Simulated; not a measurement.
Geometry optimisation, RKS PBE/def2-SVP.

The input (input.yaml):

```yaml
crystal:
  periodic: [false, false, false]
  atoms:
    - { symbol: Ta, position_ang: [0.0, 0.0, 0.0] }
    - { symbol: O, position_ang: [2.02, 0.0, 0.0] }
    - { symbol: H, position_ang: [2.3571, -0.5308, 0.7903] }
    - { symbol: O, position_ang: [0.0, 0.0, 2.02] }
    - { symbol: H, position_ang: [-0.2547, -0.9174, 2.3571] }
    - { symbol: "N", position_ang: [0.0, 0.0, -2.16] }
    - { symbol: H, position_ang: [-0.6116, -0.6845, -2.69] }
    - { symbol: H, position_ang: [0.6116, 0.6845, -2.69] }
    - { symbol: "N", position_ang: [-1.08, 1.8706, 0.0] }
    - { symbol: H, position_ang: [-1.6414, 2.1584, 0.8518] }
    - { symbol: H, position_ang: [-1.0486, 2.5007, -0.8518] }
    - { symbol: "N", position_ang: [-1.08, -1.8706, 0.0] }
    - { symbol: H, position_ang: [-1.8056, -2.0636, 0.7482] }
    - { symbol: H, position_ang: [-0.8844, -2.5955, -0.7482] }
basis:
  gaussian: { orbitals: def2-SVP }
hamiltonian:
  xc: pbe
relax:
  f_tol: 0.02
  max_steps: 40
output:
  orbitals: {}
```

Launched with:

```bash
$ dft run input.yaml --threads 4 --pin off --max-ram 5120MiB --backend cpu --events-out ev --progress --plain --runs-dir out
```

Problem. Where does it end, and by what steps?

Solution. The run ended unconverged. The force dipped under the threshold on the way, but the program's further checks kept it going. After 39 steps the energy has fallen by 1.604 eV; H3 moved furthest, 1.13 Å.

```csv
step,energy less start (eV),largest force component (eV/Å),accepted
0,0.0000,1.772,yes
2,-1.3099,1.027,yes
4,-1.5249,0.364,yes
6,-1.5513,0.207,yes
8,-1.5604,0.177,yes
10,-1.5634,0.052,yes
12,-1.5646,0.081,yes
14,-1.4534,2.119,no
16,-1.5713,0.737,yes
18,-1.5743,0.669,no
20,-1.6016,0.067,yes
22,-1.6028,0.042,yes
24,-1.6030,0.044,yes
26,-1.6031,0.010,yes
28,-1.6034,0.011,yes
30,-1.6035,0.095,no
32,-1.6038,0.043,yes
34,-1.6040,0.082,yes
36,-1.6044,0.037,yes
38,-1.6045,0.057,yes
39,-1.6044,0.055,no
```

```xyz
14
Properties=species:S:1:pos:R:3
Ta 0.059 -0.177 0.035
O 1.996 -0.267 0.018
H 2.612 0.441 0.269
O -0.285 -0.291 1.941
H -0.854 -0.332 2.724
N -0.005 -0.037 -1.986
H -0.820 0.018 -2.607
H 0.847 -0.022 -2.558
N -0.856 1.618 0.112
H -1.314 1.993 0.948
H -1.078 2.187 -0.708
N -1.018 -1.877 -0.151
H -1.488 -2.349 0.627
H -1.211 -2.353 -1.035
```

The run took 83 s on 4 threads of Arm Neoverse V2, with other jobs on the host, peak memory 0.2 GiB.
